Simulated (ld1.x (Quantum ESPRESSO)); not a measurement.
# Pseudopotential generation for Bi: PAW, PBE, fully relativistic.

Bi, PAW, made with ld1.x (Quantum ESPRESSO) 7.5 (PBE, fully relativistic). Core [Xe] 4f14 5d10, reference 6s2 6p3. Waves: 6s (bound): rcut 1.30, rcutus 1.55 bohr; 6s channel at 0.2 Ry: rcut 1.30, rcutus 1.55 bohr; 6p (bound): rcut 1.85, rcutus 2.05 bohr; 6p channel at 3.9 Ry: rcut 1.85, rcutus 2.05 bohr. Local part: all-electron potential smoothed inside 1.55 bohr (lloc = -1). Core correction: Bessel-smoothed model core, default radius (core density twice the valence density). Augmentation charge: BESSEL, radius 1.20 bohr.

Open shells are filled in proportion to 2j + 1 (rel_dist='average').

All-electron outer shells of the reference configuration (PBE, scalar-relativistic, ld1.x):

```json
{"shell": "5p", "level (eV)": "-95.86", "outermost node (bohr)": "0.48", "outermost maximum (bohr)": "0.86"}
{"shell": "5d", "level (eV)": "-27.08", "outermost node (bohr)": "0.51", "outermost maximum (bohr)": "1.03"}
{"shell": "6s", "level (eV)": "-14.48", "outermost node (bohr)": "0.98", "outermost maximum (bohr)": "1.88"}
{"shell": "6p", "level (eV)": "-4.57", "outermost node (bohr)": "1.14", "outermost maximum (bohr)": "2.44"}
```

Q: Is a potential produced?

A: No. ld1.x (Quantum ESPRESSO) 7.5 stopped with "new_paw_hamiltonian: negative rho": the spherical valence density built from the smooth waves and the augmentation charge turned negative at some radius.

Time and hardware: the calculation behind this lasted 0.26 s of wall time on one thread (processor not recorded).
